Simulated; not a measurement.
Values are calculated unless marked as measured or tabulated.
Question: The mean radii <r> (bohr) of the occupied orbitals of an atom or ion are listed with their occupations. Code: a radial shooting solver on a logarithmic mesh with Libxc functionals. Model: scalar-relativistic Kohn-Sham, Wu-Cohen GGA, spin-polarised, spherical densities, finite nucleus; Fermi nuclear charge, rms radius of each element as measured or else 0.836 A^(1/3) + 0.57 fm.

orbital  occ.      <r>
1s down     1  0.01323
1s up       1  0.01323
2s up       1  0.05550
2s down     1  0.05550
2p up       3  0.05199
2p down     3  0.05199
3s up       1   0.1432
3s down     1   0.1432
3p up       3   0.1479
3p down     3   0.1479
3d up       5   0.1347
3d down     5   0.1347
4s up       1   0.3094
4s down     1   0.3094
4p up       3   0.3341
4p down     3   0.3341
4d up       5   0.3462
4d down     5   0.3462
4f up       7   0.3405
4f down     7   0.3404
5s up       1   0.6401
5s down     1   0.6387
5p up       3   0.7219
5p down     3   0.7198
5d up       5   0.8449
5d down     5   0.8421
6s up       1    1.414
6s down     1    1.426
6p up       3    1.768
6p down     3    1.803
7s up       1    4.030
7s down     1    4.233
5f up       6    1.410

Name the element and its charge. Open shells, if any, are filled with parallel spins first.

Answer: Z = 94, plutonium, charge 0: Pu in [Rn] 5f6 7s2. The 1s radius gives Z: for a bare nucleus <r> = (2 gamma + 1)/(2Z) with gamma = sqrt(1 - (Z/c)^2), 0.01306 bohr for Z = 94, and screening makes it slightly larger (0.01323 here). The occupations add up to 94, and the charge is Z minus that.

Cost: the calculation behind this needed 0.38 s (wall time) on one thread (processor not recorded).
